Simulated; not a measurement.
Species: Sg+. Configuration: [Hg] 5f14 6p5.5 6d3 7s2 7p0.5 (fractional occupations, a model configuration). Method: Dirac Kohn-Sham, AM05, spin-unpolarised, spherical densities, finite nucleus; open shells are shared between the two j in proportion to 2j + 1; Fermi nuclear charge, rms radius 5.97 fm (estimated from 0.836 A^(1/3) + 0.57 fm); computed with a radial shooting solver on a logarithmic mesh with Libxc functionals. Some entries of the table are withheld. Estimate them.

| orbital | occ. | eigenvalue (hartree) | <r> (bohr) |
|---|---|---|---|
| 1s1/2 | 2 | -6064.364 | 0.01089 |
| 2s1/2 | 2 | -1200.399 | 0.04473 |
| 2p1/2 | 2 | -1166.388 | 0.03524 |
| 2p3/2 | 4 | -873.8164 | 0.04758 |
| 3s1/2 | 2 | -316.6089 | 0.1176 |
| 3p1/2 | 2 | (1) | 0.1093 |
| 3p3/2 | 4 | (2) | 0.1313 |
| 3d3/2 | 4 | -204.8459 | 0.1122 |
| 3d5/2 | 6 | -192.1035 | 0.1184 |
| 4s1/2 | 2 | -87.60300 | 0.2529 |
| 4p1/2 | 2 | -79.80390 | 0.2489 |
| 4p3/2 | 4 | -60.35045 | 0.2900 |
| 4d3/2 | 4 | -48.11107 | 0.2821 |
| 4d5/2 | 6 | -44.79384 | 0.2935 |
| 4f5/2 | 6 | -28.66503 | 0.2738 |
| 4f7/2 | 8 | -27.71283 | 0.2792 |
| 5s1/2 | 2 | -21.58323 | 0.5064 |
| 5p1/2 | 2 | -18.21787 | 0.5177 |
| 5p3/2 | 4 | -12.88999 | 0.6018 |
| 5d3/2 | 4 | -7.97533 | (3) |
| 5d5/2 | 6 | -7.20138 | (4) |
| 6s1/2 | 2 | -3.75727 | (5) |
| 6p1/2 | 1.83333 | -2.65959 | 1.175 |
| 6p3/2 | 3.66667 | -1.71599 | 1.426 |
| 5f5/2 | 6 | -1.60624 | 0.8494 |
| 5f7/2 | 8 | -1.46923 | 0.8728 |
| 7s1/2 | 2 | -0.56397 | 2.724 |
| 6d3/2 | 1.2 | -0.54153 | (6) |
| 6d5/2 | 1.8 | -0.47668 | (7) |
| 7p1/2 | 0.166667 | -0.34997 | 3.292 |
| 7p3/2 | 0.333333 | -0.25546 | 4.033 |

Answer. 
(1) 3p1/2 eigenvalue (hartree): -300.3078
(2) 3p3/2 eigenvalue (hartree): -230.4733
(3) 5d3/2 <r> (bohr): 0.6468
(4) 5d5/2 <r> (bohr): 0.6741
(5) 6s1/2 <r> (bohr): 1.081
(6) 6d3/2 <r> (bohr): 2.001
(7) 6d5/2 <r> (bohr): 2.138

The run behind this took 0.29 s on one thread (processor not recorded).
